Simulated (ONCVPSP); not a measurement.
# Building the ONCV potential for Ac (LDA (Perdew-Zunger), scalar-relativistic).

* Element: actinium
* Generator: ONCVPSP 4.0.1
* Type: optimised norm-conserving Vanderbilt (ONCV)
* Functional: LDA (Perdew-Zunger)
* Relativity: scalar-relativistic
* Frozen core: [Xe] 4f14 5d10
* Valence charge: 11
* Reference configuration: 6s2 6p6 6d1 7s2
* Partial waves: 6s+7s: rc 0.80 bohr, ncon 4, nbas 9, qcut 16 1/bohr, 3 projectors, debl 1 Ha; 6p: rc 2.15 bohr, ncon 3, nbas 6, qcut 3.6 1/bohr, 3 projectors, debl 3.3 Ha; 6d: rc 4.00 bohr, ncon 4, nbas 9, qcut 3.8 1/bohr, 2 projectors, debl 1.3 Ha; f scattering state at 0.3 Ha: rc 4.25 bohr, ncon 3, nbas 6, qcut 3 1/bohr, 1 projector
* Local potential: polynomial inside 0.65 bohr (lpopt 5, dvloc0 3 Ha)
* Core correction: polynomial model core, fcfact 0.4

All-electron outer shells of the reference configuration (LDA (Perdew-Zunger), scalar-relativistic, ld1.x):

```
shell  level (eV)  outermost node (bohr)  outermost maximum (bohr)
   6s      -40.82                   0.83                      1.45
   6p      -20.25                   0.95                      1.75
   7s       -4.09                   1.90                      3.71
   6d       -2.38                   1.17                      2.65
```

(1) Is a potential produced?

Answers

(1) No. ONCVPSP 4.0.1 stopped with "ERROR pspot: first pseudo wave function has node, program will stop": the optimised pseudo-wave of the first projector has a node, so the radial equation cannot be inverted for a potential. The 6s radius of 0.80 bohr lies inside the outermost node of the all-electron wave at 0.83 bohr. It happened in the s channel.

Run time: the ONCVPSP run behind this lasted 0.46 s of wall time on one thread (processor not recorded).
